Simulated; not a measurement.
# Nudged elastic band run: CH$_{5}$BF$_{2}$O

Input:

```yaml
crystal:
  periodic: [false, false, false]
  atoms:
    - { symbol: B, position_ang: [0.145343, -0.065169, 0.039381] }
    - { symbol: H, position_ang: [0.27181, 0.677783, 1.007004] }
    - { symbol: F, position_ang: [1.257683, -0.404404, -0.672809] }
    - { symbol: F, position_ang: [-0.986241, 0.095956, -0.722268] }
    - { symbol: O, position_ang: [-0.193902, -1.569748, 0.881362] }
    - { symbol: C, position_ang: [-0.525579, -2.686337, 0.024892] }
    - { symbol: H, position_ang: [0.336668, -2.805568, -0.654257] }
    - { symbol: H, position_ang: [-0.651747, -3.598139, 0.639452] }
    - { symbol: H, position_ang: [-1.434753, -2.473194, -0.571414] }
    - { symbol: H, position_ang: [-0.93688, -1.37928, 1.488257] }
basis:
  gaussian: { orbitals: def2-SVP }
hamiltonian:
  xc: pbe
  dispersion: d4
neb:
  order_check: false
  images: 9
  f_tol: 0.03
  max_iterations: 60
  final_atoms:
    - { symbol: B, position_ang: [0.32785048, -0.50574513, -0.55473903] }
    - { symbol: H, position_ang: [-0.88083625, -0.03170742, 2.05749351] }
    - { symbol: F, position_ang: [1.35931343, 0.3361336, -0.58876979] }
    - { symbol: F, position_ang: [-0.88786033, -0.033937, -0.86487071] }
    - { symbol: O, position_ang: [0.54456303, -1.79872542, -0.23219311] }
    - { symbol: C, position_ang: [-0.52245068, -2.73663423, -0.16561107] }
    - { symbol: H, position_ang: [-0.11918314, -3.73831926, -0.41365314] }
    - { symbol: H, position_ang: [-0.94206921, -2.77064944, 0.86297488] }
    - { symbol: H, position_ang: [-1.34180435, -2.48620576, -0.87152167] }
    - { symbol: H, position_ang: [-0.25512097, -0.44230995, 2.23049013] }
  initial_path:
    images:
      - { positions_ang: [[0.145343, -0.065169, 0.039381], [0.27181, 0.677783, 1.007004], [1.257683, -0.404404, -0.672809], [-0.986241, 0.095956, -0.722268], [-0.193902, -1.569748, 0.881362], [-0.525579, -2.686337, 0.024892], [0.336668, -2.805568, -0.654257], [-0.651747, -3.598139, 0.639452], [-1.434753, -2.473194, -0.571414], [-0.93688, -1.37928, 1.488257]] }
      - { positions_ang: [[0.09857444, -0.05045554, 0.02189566], [0.20969135, 0.55294531, 1.10370077], [1.21229352, -0.31254831, -0.68748866], [-1.03906269, 0.06140131, -0.71153984], [-0.1360898, -1.57369183, 0.81162412], [-0.52252972, -2.69685708, 0.01181542], [0.31453037, -2.95825752, -0.53769156], [-0.7981693, -3.48704672, 0.62624327], [-1.31719462, -2.47956358, -0.6715252], [-0.73964156, -1.26402605, 1.49256601]] }
      - { positions_ang: [[0.05180587, -0.03574207, 0.00441032], [0.14757269, 0.42810763, 1.20039755], [1.16690405, -0.22069263, -0.70216833], [-1.09188437, 0.02684663, -0.70081167], [-0.0782776, -1.57763565, 0.74188624], [-0.51948043, -2.70737717, -0.00126116], [0.29239274, -3.11094705, -0.42112611], [-0.94459159, -3.37595444, 0.61303454], [-1.19963624, -2.48593316, -0.77163639], [-0.54240312, -1.1487721, 1.49687502]] }
      - { positions_ang: [[0.00503731, -0.02102861, -0.01307503], [0.08545404, 0.30326994, 1.29709432], [1.12151457, -0.12883694, -0.71684799], [-1.14470606, -0.00770806, -0.69008351], [-0.0204654, -1.58157948, 0.67214837], [-0.51643115, -2.71789725, -0.01433774], [0.27025511, -3.26363657, -0.30456067], [-1.09101389, -3.26486216, 0.59982581], [-1.08207786, -2.49230274, -0.87174759], [-0.34516468, -1.03351815, 1.50118403]] }
      - { positions_ang: [[-0.04173125, -0.00631514, -0.03056037], [0.02333539, 0.17843226, 1.39379109], [1.0761251, -0.03698125, -0.73152765], [-1.19752774, -0.04226274, -0.67935534], [0.0373468, -1.5855233, 0.60241049], [-0.51338186, -2.72841734, -0.02741432], [0.24811748, -3.41632609, -0.18799522], [-1.23743619, -3.15376988, 0.58661708], [-0.96451949, -2.49867231, -0.97185878], [-0.14792624, -0.9182642, 1.50549304]] }
      - { positions_ang: [[-0.08849981, 0.00839832, -0.04804571], [-0.03878327, 0.05359457, 1.49048786], [1.03073562, 0.05487444, -0.74620731], [-1.25034943, -0.07681743, -0.66862718], [0.095159, -1.58946713, 0.53267261], [-0.51033258, -2.73893742, -0.0404909], [0.22597985, -3.56901562, -0.07142978], [-1.38385848, -3.0426776, 0.57340834], [-0.84696111, -2.50504189, -1.07196998], [0.0493122, -0.80301025, 1.50980205]] }
      - { positions_ang: [[-0.00522976, -0.09443037, -0.14938438], [-0.20719387, 0.03653417, 1.60388899], [1.09645118, 0.11112627, -0.71471981], [-1.17785161, -0.06824134, -0.70787588], [0.18503981, -1.63131878, 0.37969947], [-0.5127562, -2.73847678, -0.06551494], [0.15694725, -3.60287634, -0.13987445], [-1.29550063, -2.98827197, 0.63132165], [-0.94592976, -2.50127467, -1.03188032], [-0.01157443, -0.73087019, 1.65393966]] }
      - { positions_ang: [[0.0780403, -0.19725906, -0.25072304], [-0.37560446, 0.01947377, 1.71729012], [1.16216674, 0.1673781, -0.6832323], [-1.10535379, -0.05966525, -0.74712459], [0.27492061, -1.67317044, 0.22672632], [-0.51517982, -2.73801614, -0.09053897], [0.08791466, -3.63673707, -0.20831912], [-1.20714277, -2.93386634, 0.68923496], [-1.0448984, -2.49750744, -0.99179066], [-0.07246107, -0.65873013, 1.79807728]] }
      - { positions_ang: [[0.16131036, -0.30008775, -0.3520617], [-0.54401506, 0.00241338, 1.83069125], [1.2278823, 0.22362994, -0.6517448], [-1.03285597, -0.05108917, -0.7863733], [0.36480142, -1.7150221, 0.07375318], [-0.51760344, -2.73755551, -0.115563], [0.01888206, -3.6705978, -0.2767638], [-1.11878492, -2.87946071, 0.74714827], [-1.14386705, -2.49374021, -0.951701], [-0.1333477, -0.58659007, 1.9422149]] }
      - { positions_ang: [[0.24458042, -0.40291644, -0.45340037], [-0.71242566, -0.01464702, 1.94409238], [1.29359786, 0.27988177, -0.62025729], [-0.96035815, -0.04251308, -0.825622], [0.45468222, -1.75687376, -0.07921996], [-0.52002706, -2.73709487, -0.14058704], [-0.05015054, -3.70445853, -0.34520847], [-1.03042707, -2.82505507, 0.80506157], [-1.2428357, -2.48997298, -0.91161134], [-0.19423434, -0.51445001, 2.08635252]] }
      - { positions_ang: [[0.32785048, -0.50574513, -0.55473903], [-0.88083625, -0.03170742, 2.05749351], [1.35931343, 0.3361336, -0.58876979], [-0.88786033, -0.033937, -0.86487071], [0.54456303, -1.79872542, -0.23219311], [-0.52245068, -2.73663423, -0.16561107], [-0.11918314, -3.73831926, -0.41365314], [-0.94206921, -2.77064944, 0.86297488], [-1.34180435, -2.48620576, -0.87152167], [-0.25512097, -0.44230995, 2.23049013]] }
```

Command:

```bash
$ dft run input.yaml --threads 2 --pin off --max-ram 3072MiB --backend cpu --events-out ev --progress --plain --runs-dir out
```

Output, in part (warnings, iteration lines, the closing report on the highest movable image, with atoms numbered from 0):

```
NEB end point (image 0): max|allowed force component| = 9.124e-3 eV/Å (the criterion of neb.relax_end_points is 1.000e-2)
NEB end point (image 10): max|allowed force component| = 2.087e-2 eV/Å (the criterion of neb.relax_end_points is 1.000e-2)
NEB iter   1: max|band force component| = 8.661e0 eV/Å  barrier→ = 2.5332 eV  barrier← = 3.2254 eV  Δτ_max = 0.2000 Å  (293 SCF iters)
NEB iter   2: max|band force component| = 4.999e0 eV/Å  barrier→ = 1.2451 eV  barrier← = 1.9372 eV  Δτ_max = 0.2000 Å  (300 SCF iters)
NEB iter   3: max|band force component| = 5.008e0 eV/Å  barrier→ = 1.0547 eV  barrier← = 1.7468 eV  Δτ_max = 0.1014 Å  (285 SCF iters)
NEB iter   4: max|band force component| = 2.123e0 eV/Å  barrier→ = 0.9569 eV  barrier← = 1.6490 eV  Δτ_max = 0.2000 Å  (279 SCF iters)
NEB iter   5: max|band force component| = 1.216e0 eV/Å  barrier→ = 0.9968 eV  barrier← = 1.6890 eV  Δτ_max = 0.0872 Å  (272 SCF iters)
NEB iter   6: max|band force component| = 8.509e-1 eV/Å  barrier→ = 0.8792 eV  barrier← = 1.5713 eV  Δτ_max = 0.1003 Å  (261 SCF iters)
NEB iter   7: max|band force component| = 9.382e-1 eV/Å  barrier→ = 0.8444 eV  barrier← = 1.5366 eV  CI = image 5  Δτ_max = 0.2000 Å  (261 SCF iters)
NEB iter   8: max|band force component| = 6.775e0 eV/Å  barrier→ = 0.9477 eV  barrier← = 1.6398 eV  CI = image 5  Δτ_max = 0.1002 Å  (271 SCF iters)
NEB iter   9: max|band force component| = 2.271e0 eV/Å  barrier→ = 0.9309 eV  barrier← = 1.6231 eV  CI = image 5  Δτ_max = 0.1969 Å  (270 SCF iters)
NEB iter  10: max|band force component| = 4.306e-1 eV/Å  barrier→ = 0.9228 eV  barrier← = 1.6150 eV  CI = image 5  Δτ_max = 0.2000 Å  (254 SCF iters)
NEB iter  11: max|band force component| = 3.637e0 eV/Å  barrier→ = 0.9201 eV  barrier← = 1.6123 eV  CI = image 5  Δτ_max = 0.0998 Å  (266 SCF iters)
NEB iter  12: max|band force component| = 1.873e0 eV/Å  barrier→ = 0.9191 eV  barrier← = 1.6113 eV  CI = image 5  Δτ_max = 0.1978 Å  (262 SCF iters)
NEB iter  13: max|band force component| = 4.455e-1 eV/Å  barrier→ = 0.9184 eV  barrier← = 1.6106 eV  CI = image 5  Δτ_max = 0.1054 Å  (269 SCF iters)
NEB iter  14: max|band force component| = 7.876e-1 eV/Å  barrier→ = 0.9173 eV  barrier← = 1.6095 eV  CI = image 5  Δτ_max = 0.0481 Å  (252 SCF iters)
NEB iter  15: max|band force component| = 2.200e-1 eV/Å  barrier→ = 0.9154 eV  barrier← = 1.6075 eV  CI = image 5  Δτ_max = 0.0528 Å  (245 SCF iters)
NEB iter  16: max|band force component| = 1.228e-1 eV/Å  barrier→ = 0.9125 eV  barrier← = 1.6047 eV  CI = image 5  Δτ_max = 0.0533 Å  (247 SCF iters)
NEB iter  17: max|band force component| = 2.984e-1 eV/Å  barrier→ = 0.9094 eV  barrier← = 1.6015 eV  CI = image 5  Δτ_max = 0.0264 Å  (256 SCF iters)
NEB iter  18: max|band force component| = 9.870e-2 eV/Å  barrier→ = 0.9078 eV  barrier← = 1.5999 eV  CI = image 5  Δτ_max = 0.0529 Å  (255 SCF iters)
NEB iter  19: max|band force component| = 5.564e-1 eV/Å  barrier→ = 0.9045 eV  barrier← = 1.5967 eV  CI = image 5  Δτ_max = 0.0264 Å  (256 SCF iters)
NEB iter  20: max|band force component| = 4.184e-1 eV/Å  barrier→ = 0.9029 eV  barrier← = 1.5951 eV  CI = image 5  Δτ_max = 0.0264 Å  (255 SCF iters)
NEB iter  21: max|band force component| = 1.269e-1 eV/Å  barrier→ = 0.9013 eV  barrier← = 1.5935 eV  CI = image 5  Δτ_max = 0.0528 Å  (257 SCF iters)
NEB iter  22: max|band force component| = 1.129e-1 eV/Å  barrier→ = 0.8984 eV  barrier← = 1.5905 eV  CI = image 5  Δτ_max = 0.0529 Å  (254 SCF iters)
NEB iter  23: max|band force component| = 2.426e-1 eV/Å  barrier→ = 0.8958 eV  barrier← = 1.5879 eV  CI = image 5  Δτ_max = 0.0264 Å  (258 SCF iters)
NEB iter  24: max|band force component| = 2.163e-1 eV/Å  barrier→ = 0.8946 eV  barrier← = 1.5868 eV  CI = image 5  Δτ_max = 0.0264 Å  (254 SCF iters)
NEB iter  25: max|band force component| = 5.509e-2 eV/Å  barrier→ = 0.8936 eV  barrier← = 1.5858 eV  CI = image 5  Δτ_max = 0.0529 Å  (250 SCF iters)
NEB iter  26: max|band force component| = 5.536e-2 eV/Å  barrier→ = 0.8919 eV  barrier← = 1.5841 eV  CI = image 5  Δτ_max = 0.0264 Å  (258 SCF iters)
NEB iter  27: max|band force component| = 1.072e-1 eV/Å  barrier→ = 0.8912 eV  barrier← = 1.5834 eV  CI = image 5  Δτ_max = 0.0132 Å  (259 SCF iters)
NEB iter  28: max|band force component| = 1.016e-1 eV/Å  barrier→ = 0.8909 eV  barrier← = 1.5831 eV  CI = image 5  Δτ_max = 0.0066 Å  (254 SCF iters)
NEB iter  29: max|band force component| = 3.797e-2 eV/Å  barrier→ = 0.8908 eV  barrier← = 1.5830 eV  CI = image 5  Δτ_max = 0.0132 Å  (251 SCF iters)
NEB iter  30: max|band force component| = 3.799e-2 eV/Å  barrier→ = 0.8906 eV  barrier← = 1.5827 eV  CI = image 5  Δτ_max = 0.0264 Å  (247 SCF iters)
NEB iter  31: max|band force component| = 1.107e-1 eV/Å  barrier→ = 0.8901 eV  barrier← = 1.5823 eV  CI = image 5  Δτ_max = 0.0132 Å  (260 SCF iters)
NEB iter  32: max|band force component| = 1.710e-1 eV/Å  barrier→ = 0.8899 eV  barrier← = 1.5821 eV  CI = image 5  Δτ_max = 0.0066 Å  (252 SCF iters)
NEB iter  33: max|band force component| = 3.022e-2 eV/Å  barrier→ = 0.8899 eV  barrier← = 1.5820 eV  CI = image 5  Δτ_max = 0.0132 Å  (228 SCF iters)
NEB iter  34: max|band force component| = 3.501e-2 eV/Å  barrier→ = 0.8897 eV  barrier← = 1.5819 eV  CI = image 5  Δτ_max = 0.0066 Å  (255 SCF iters)
NEB iter  35: max|band force component| = 1.290e-1 eV/Å  barrier→ = 0.8897 eV  barrier← = 1.5818 eV  CI = image 5  Δτ_max = 0.0033 Å  (239 SCF iters)
NEB iter  36: max|band force component| = 5.341e-2 eV/Å  barrier→ = 0.8896 eV  barrier← = 1.5818 eV  CI = image 5  Δτ_max = 0.0066 Å  (207 SCF iters)
NEB iter  37: max|band force component| = 3.463e-2 eV/Å  barrier→ = 0.8896 eV  barrier← = 1.5817 eV  CI = image 5  Δτ_max = 0.0066 Å  (253 SCF iters)
NEB iter  38: max|band force component| = 6.383e-2 eV/Å  barrier→ = 0.8895 eV  barrier← = 1.5817 eV  CI = image 5  Δτ_max = 0.0033 Å  (243 SCF iters)
NEB iter  39: max|band force component| = 3.763e-2 eV/Å  barrier→ = 0.8895 eV  barrier← = 1.5817 eV  CI = image 5  Δτ_max = 0.0066 Å  (204 SCF iters)
NEB iter  40: max|band force component| = 4.812e-2 eV/Å  barrier→ = 0.8895 eV  barrier← = 1.5816 eV  CI = image 5  Δτ_max = 0.0033 Å  (238 SCF iters)
NEB iter  41: max|band force component| = 3.959e-2 eV/Å  barrier→ = 0.8895 eV  barrier← = 1.5816 eV  CI = image 5  Δτ_max = 0.0066 Å  (207 SCF iters)
NEB iter  42: max|band force component| = 4.133e-2 eV/Å  barrier→ = 0.8894 eV  barrier← = 1.5816 eV  CI = image 5  Δτ_max = 0.0132 Å  (245 SCF iters)
NEB iter  43: max|band force component| = 3.001e-2 eV/Å  barrier→ = 0.8894 eV  barrier← = 1.5816 eV  CI = image 5  Δτ_max = 0.0264 Å  (249 SCF iters)
NEB iter  44: max|band force component| = 1.221e-1 eV/Å  barrier→ = 0.8894 eV  barrier← = 1.5816 eV  CI = image 5  Δτ_max = 0.0132 Å  (245 SCF iters)
NEB iter  45: max|band force component| = 2.294e-1 eV/Å  barrier→ = 0.8894 eV  barrier← = 1.5816 eV  CI = image 5  Δτ_max = 0.0066 Å  (243 SCF iters)
NEB iter  46: max|band force component| = 1.341e-1 eV/Å  barrier→ = 0.8894 eV  barrier← = 1.5816 eV  CI = image 5  Δτ_max = 0.0132 Å  (242 SCF iters)
NEB iter  47: max|band force component| = 2.215e-2 eV/Å  barrier→ = 0.8894 eV  barrier← = 1.5816 eV  CI = image 5  Δτ_max = 0.0000 Å  (485 SCF iters)
Total energy: -9260.66151206 eV, -340.3230334663 hartree
Atom 0 at    -0.075878    -0.208567     0.046816 Å, force     0.000000     0.000009     0.000074 eV/Å
Atom 1 at     0.018084     0.030806     1.437195 Å, force     0.000039    -0.000007    -0.000020 eV/Å
Atom 2 at     0.834129     0.557307    -0.586822 Å, force    -0.000001     0.000003    -0.000009 eV/Å
Atom 3 at    -1.374863    -0.096943    -0.324417 Å, force    -0.000028     0.000006     0.000005 eV/Å
Atom 4 at     0.391910    -1.675020     0.221520 Å, force    -0.000046     0.000044    -0.000123 eV/Å
Atom 5 at    -0.517691    -2.741407    -0.084332 Å, force    -0.000015    -0.000049     0.000073 eV/Å
Atom 6 at    -0.132419    -3.667014     0.384248 Å, force    -0.000022    -0.000007     0.000024 eV/Å
Atom 7 at    -1.543713    -2.531411     0.282343 Å, force     0.000016     0.000032    -0.000050 eV/Å
Atom 8 at    -0.555929    -2.881758    -1.182754 Å, force     0.000058    -0.000021    -0.000011 eV/Å
Atom 9 at     0.238773    -0.994093     1.265802 Å, force    -0.000001    -0.000010     0.000039 eV/Å
Dipole moment:    -0.136983    -0.565568     0.258365 e Å
```

It converged. The profile has 2 maxima (images 2, 5) with wells between them (image 3): this band takes more than one step, which may be the mechanism or a detour left from its start path. Neighbouring images differ by up to 1.2 eV, so the band resolves the path poorly. A vibrational analysis at the climbing image gives one clearly imaginary mode, 1234i cm⁻¹: a first-order saddle point. The orbitals stay closed-shell, which can raise the energy where a bond breaks towards radicals; this wasn't checked here.

Final band (atoms are numbered from 1 in the order of the input):

```json
{"image": "0", "path coordinate (Å)": "0.00", "energy (eV)": "0.00", "B1–H2 (Å)": "1.23", "O5–H10 (Å)": "0.98", "H2–H10 (Å)": "2.43"}
{"image": "1", "path coordinate (Å)": "1.00", "energy (eV)": "0.05", "B1–H2 (Å)": "1.23", "O5–H10 (Å)": "0.98", "H2–H10 (Å)": "2.32"}
{"image": "2", "path coordinate (Å)": "2.00", "energy (eV)": "0.07", "B1–H2 (Å)": "1.23", "O5–H10 (Å)": "0.97", "H2–H10 (Å)": "2.29"}
{"image": "3", "path coordinate (Å)": "3.00", "energy (eV)": "0.02", "B1–H2 (Å)": "1.23", "O5–H10 (Å)": "0.98", "H2–H10 (Å)": "2.41"}
{"image": "4", "path coordinate (Å)": "4.00", "energy (eV)": "0.04", "B1–H2 (Å)": "1.23", "O5–H10 (Å)": "0.98", "H2–H10 (Å)": "2.14"}
{"image": "5", "path coordinate (Å)": "5.00", "energy (eV)": "0.89", "B1–H2 (Å)": "1.41", "O5–H10 (Å)": "1.26", "H2–H10 (Å)": "1.06"}
{"image": "6", "path coordinate (Å)": "5.73", "energy (eV)": "-0.33", "B1–H2 (Å)": "2.02", "O5–H10 (Å)": "1.95", "H2–H10 (Å)": "0.78"}
{"image": "7", "path coordinate (Å)": "6.46", "energy (eV)": "-0.66", "B1–H2 (Å)": "2.64", "O5–H10 (Å)": "2.54", "H2–H10 (Å)": "0.77"}
{"image": "8", "path coordinate (Å)": "7.20", "energy (eV)": "-0.69", "B1–H2 (Å)": "2.87", "O5–H10 (Å)": "3.08", "H2–H10 (Å)": "0.77"}
{"image": "9", "path coordinate (Å)": "7.93", "energy (eV)": "-0.69", "B1–H2 (Å)": "2.88", "O5–H10 (Å)": "2.97", "H2–H10 (Å)": "0.77"}
{"image": "10", "path coordinate (Å)": "8.67", "energy (eV)": "-0.69", "B1–H2 (Å)": "2.92", "O5–H10 (Å)": "2.92", "H2–H10 (Å)": "0.77"}
```

Run time: 9.8 min on 2 threads of Arm Neoverse V2 (shared host), peak memory 0.12 GiB.
